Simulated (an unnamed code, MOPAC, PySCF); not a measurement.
Species: fluoride with 2 HF, H$_{2}$F$_{3}$ (charge -1, singlet). SMILES: F.F.[F-]
Structure (B3LYP-D3(BJ)/def2-TZVP (unnamed code) minimum search):
```xyz
5

F      0.0970    -0.2137    -0.6592
F      1.9022    -0.5128     0.8275
H      1.1183    -0.3785     0.1986
F     -2.0018     0.7322    -0.1507
H     -1.0951     0.3274    -0.3560
```
Charge -1, spin multiplicity 1.

Unscaled harmonic wavenumbers (cm⁻¹) in rising order, each level at the stationary point that it reaches from this structure (no distance between atoms moves by over 0.3 Å); the order of modes can differ between levels, and a negative number is imaginary. B3LYP-D3(BJ)/def2-TZVP (PySCF, at the structure above): 54, 375, 472, 1108, 1126, 1139, 1219, 2312, 2649.

PM6 (MOPAC): 46, 380, 382, 607, 611, 672, 722, 2470, 3009. Zero-point energy 12.7 against 14.9 kcal/mol; where all levels lie over 400 cm⁻¹, the wavenumbers are on average 0.746 times those of B3LYP-D3(BJ)/def2-TZVP.

HF/3-21G (unnamed code): 54, 443, 574, 1247, 1255, 1312, 1379, 2505, 2884. Zero-point energy 16.7 against 14.9 kcal/mol; where all levels lie over 400 cm⁻¹, the wavenumbers are on average 1.116 times those of B3LYP-D3(BJ)/def2-TZVP.

HF/6-31G* (unnamed code): 50, 388, 420, 1102, 1111, 1157, 1246, 2769, 3097. Zero-point energy 16.2 against 14.9 kcal/mol; where all levels lie over 400 cm⁻¹, the wavenumbers are on average 1.064 times those of B3LYP-D3(BJ)/def2-TZVP.
